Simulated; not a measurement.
Reactions of CH7B2N (`BN(B)C`).

Isolated molecules relaxed with PBE0-D4/def2-TZVP; ΔE leaves out vibrations. CBS: MP2 limit from def2 TZ/QZ plus the TZ coupled-cluster correction, frozen cores. This one scheme is used for every species. Functionals use def2-TZVPP. For Ga, Ge outer-core shells are correlated without core-valence functions, which leaves a few kJ/mol of doubt a bond. Scalar relativity is left out up to krypton. Each species was taken in one conformer, which may not be the lowest.

| reaction | r2SCAN-D4 (kJ/mol) |
| --- | --- |
| `BN(B)C` + `BC1C[SiH2]1` → `BC1(B)C[SiH2]1` + `BNC` | 50 |
| `BN(B)C` + `N[SiH](F)F` → `BN[SiH](F)F` + `BNC` | -40 |
| `BN(B)C` + `C=CCN[SiH3]` → `BN([SiH3])CC=C` + `BNC` | -52 |
| `BN(B)C` + `[CH2]1[NH][AlH]1` → `B[N]1[CH2][AlH]1` + `BNC` | -49 |
| `BN(B)C` + `[NH2][AlH2]` → `B[NH][AlH2]` + `BNC` | -34 |
| `BN(B)C` + `C[SiH](O)F` → `BO[SiH](C)F` + `BNC` | -43 |
| `BN(B)C` + `[NH2][GeH3]` → `B[NH][GeH3]` + `BNC` | -55 |
| `BN(B)C` + `[NH2][Al]([F])[Cl]` → `C[NH][Al]([F])[Cl]` + `BNB` | 7 |
| `BN(B)C` + `C#C[SiH2]O` → `BO[SiH2]C#C` + `BNC` | -42 |
| `BN(B)C` + `[BH2][GaH][F]` → `[BH2][Ga]([BH2])[F]` + `BNC` | 111 |

Problem. Give the CCSD(T)/CBS values in the same order. (An estimate is asked.)

Solution. Computed: 51, -36, -50, -41, -29, -38, -50, 9, -38, 111 kJ/mol.

Largest T1 diagnostic: 0.015, for `[CH2]1[NH][AlH]1`.

Wall times of runs on species here (6 to 16 atoms): PBE0-D4/def2-TZVPP single point (23 runs), 0.85 to 4.2 s each; PBE0-D4/def2-TZVP vibrational analysis (21 runs), 24 s to 4.2 min each. They ran on 2 to 4 threads of various AMD EPYC, Arm Neoverse and Intel Xeon processors (where recorded). Some hosts were shared, so the times are rough. The program was a development build.
